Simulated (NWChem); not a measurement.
AlH$_{2}$SF$_{3}$; SMILES of its parts S.[F][Al]([F])[F]

```xyz
7

Al    -0.0983    -0.6330    -0.0441
F      1.4921    -0.7345     0.4345
F     -1.2694    -1.1208     1.0228
F     -0.4069    -0.7839    -1.6723
S     -0.2237     1.8519     0.0106
H      1.1219     1.9453     0.1231
H     -0.1984     1.9109    -1.3414
```
Atoms are numbered in this order, from 1.

Results from NWChem. Pople sets run with spherical d functions. Coordinates come from a PBE0/def2-SVP optimisation. Vzz is the largest principal value of the second derivative of the potential at the nucleus (NWChem prints the opposite sign); η is the asymmetry. Non-relativistic.

| level | Vzz Al1 (a.u.) | η Al1 | Vzz S5 (a.u.) | η S5 |
|---|---|---|---|---|
| B3LYP/cc-pVTZ | 0.742 | 0.07 | -1.919 | 0.72 |
| B3LYP/6-31G* | 0.631 | 0.05 | -2.025 | 0.67 |
| PBE/def2-TZVP | 0.715 | 0.06 | -2.011 | 0.72 |
| PBE/cc-pVTZ | [?] | 0.07 | [?] | 0.72 |

Problem. Complete the blanks.

Solution. 
- PBE/cc-pVTZ, Vzz Al1 (a.u.): 0.706
- PBE/cc-pVTZ, Vzz S5 (a.u.): -1.795
